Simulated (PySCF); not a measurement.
ClCu, triplet, geometry from GFN2-xTB (such geometries of metal compounds can be far from the true shape) (the multiplicity is a formal guess); LC-WPBE/6-31G*, TDA (PySCF).

This input is right and runs as meant.

The PySCF input:
```python
from pyscf import gto, scf, dft, tdscf

mol = gto.M(
    atom='''
Cu   -0.00000000   -0.00000000   -0.78379968
Cl    0.00000000    0.00000000    1.33707005
''',
    basis='6-31g*',
    spin=2,
    verbose=4,
)

mf = dft.UKS(mol)
mf.xc = 'lc_wpbe'
mf.kernel()
td = mf.TDA()
td.nstates = 5
td.kernel()
td.analyze()
```

It converges to -2099.98873 Eh.

Edit:
```diff
 mf.xc = 'lc_wpbe'
+mf.max_cycle = 2
 mf.kernel()
```

Problem. What does the program do after this edit?

Solution. The response ran on an unconverged SCF. The run doesn't converge: `TD-SCF states [0, 1, 2] not converged.`.

Edit:
```diff
 td = mf.TDA()
-td.nstates = 5
+td.nstate = 5
 td.kernel()
```

Problem. What does the program do after this edit?

Solution. td.nstate is no attribute, so the default of three states ran. The run ends without an error and gives excitation energies of 0.25, 0.45, 2.60 eV, where the correct input gives 0.25, 0.45, 2.60, 3.13, 3.51 eV.

Edit:
```diff
 ''',
-    basis='6-31g*',
+    basis='sto-3g',
     spin=2,
```

Problem. What does the program do after this edit?

Solution. A minimal basis was used for excited states. The run doesn't converge: `WARN: Ground state SCF is not converged`.
